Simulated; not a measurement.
All-electron atom: Fr36+ in [Kr] 4d10 5s2 5p3 (not the ground configuration).

All-electron calculation, Dirac Kohn-Sham, BLYP, spin-unpolarised, spherical densities, finite nucleus; open shells are shared between the two j in proportion to 2j + 1; Fermi nuclear charge, rms radius 5.6951 fm. Program: a radial shooting solver on a logarithmic mesh with Libxc functionals.

Energy parts (hartree):
part                       energy
total                 -23541.8359
kinetic                28200.2626
electron-nucleus      -57343.7100
Hartree                 5972.4809
exchange-correlation    -370.8695

Orbitals (lengths in bohr, moments of r in powers of bohr):
orbital  occ.  eigenvalue (hartree)      <r>      <r^2>       <r^4>  small-component weight
1s1/2       2             -3770.235  0.01481  0.0003058   2.628e-07                1.12e-01
2s1/2       2             -734.4108  0.06151   0.004550  0.00003671                2.61e-02
2p1/2       2             -709.2326  0.05013   0.003168  0.00002131                2.62e-02
2p3/2       4             -602.4480  0.05970   0.004342  0.00003702                2.26e-02
3s1/2       2             -222.7874   0.1592    0.02912    0.001279                8.95e-03
3p1/2       2             -211.4114   0.1499    0.02628    0.001094                8.90e-03
3p3/2       4             -186.9000   0.1667    0.03227    0.001618                7.88e-03
3d3/2       4             -168.5104   0.1443    0.02439    0.001036                7.73e-03
3d5/2       6             -163.4092   0.1494    0.02598    0.001160                7.47e-03
4s1/2       2             -90.23715   0.3310     0.1235     0.02144                3.61e-03
4p1/2       2             -85.19805   0.3276     0.1220     0.02131                3.53e-03
4p3/2       4             -77.88187   0.3554     0.1431     0.02911                3.18e-03
4d3/2       4             -69.84338   0.3455     0.1369     0.02781                3.02e-03
4d5/2       6             -68.36605   0.3533     0.1430     0.03020                2.94e-03
4f5/2       0             -58.59688   0.3255     0.1207     0.02329                2.65e-03
4f7/2       0             -58.16833   0.3289     0.1231     0.02412                2.62e-03
5s1/2       2             -46.87718   0.5992     0.4007      0.2158                1.68e-03
5p1/2       1             -44.56354   0.6055     0.4108      0.2287                1.63e-03
5p3/2       2             -41.83490   0.6445     0.4649      0.2918                1.51e-03
6s1/2       0             -28.94619   0.9619      1.029       1.390                9.45e-04

The highest occupied level is 5p3/2 at -1138.4 eV. The configuration is held as typed, so some empty levels lie below it. The density falls to 0.001 e/bohr^3 at r = 1.38 bohr.

The run behind this took 0.11 s of wall time on one thread (processor not recorded).
